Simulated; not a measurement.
Program: an electronic-structure code. Geometries: PBE0-D4/def2-TZVP. ΔE: electronic, gas phase. CCSD(T)/CBS is the MP2 limit (def2-TZVPP, def2-QZVPP) plus CCSD(T) − MP2 in def2-TZVPP, frozen cores. DFT in def2-TZVPP. B3LYP here is the variant with VWN-RPA as its local correlation; programs differ in this. For Ge outer-core shells are correlated without core-valence functions, which leaves a few kJ/mol of doubt a bond. Scalar relativity is left out up to krypton. One conformer a species, not always the lowest.

Consider the formal exchange of groups at a B–Ge bond: `C[B](C)[GeH3]` + `CC#CC=S` → `CB(C)C=S` + `CC#[C][GeH3]`.

```tsv
level	ΔE (kcal/mol)	difference from CCSD(T)/CBS
PBE-D4	-5.9	5.7
PBE0-D4	-8.0	3.6
B3LYP-D4	-8.7	2.9
ωB97X-V	-11.6	0.0
ωB97M-V	-11.9	-0.3
MP2/def2-TZVPP	-12.4	-0.8
SCS-MP2/def2-TZVPP	-13.2	-1.6
MP2/def2-QZVPP	-11.9	-0.3
MP2/CBS(def2)	-11.5	0.1
CCSD/CBS(def2)	-12.2	-0.6
CCSD(T)/CBS	-11.6	0
```

Largest T1 diagnostic among the species: 0.016.

From PBE to PBE0 (25 % exact exchange), in def2-TZVPP and without D4, ΔE moves by −2.1 kcal/mol. In def2-TZVPP, CCSD(T) changes the Hartree–Fock value by +3.0 kcal/mol (the triples alone add +0.6 kcal/mol) and MP2 changes it by +3.1 kcal/mol.

CCSD(T)/CBS has its own doubt, a few kJ/mol and more with outer-core shells, so smaller differences from it don't rank the levels.

Wall-clock times of runs on species here (9 to 13 atoms): PBE-D4/def2-TZVPP single point (4 runs), 1.6 to 3.8 s each; PBE0-D4/def2-TZVP vibrational analysis (2 runs), 2.8 to 3.3 min each. They ran on 2 to 4 threads of Arm Neoverse V1 or Arm Neoverse V2 (where recorded). Some hosts were shared, and the program was a development build.
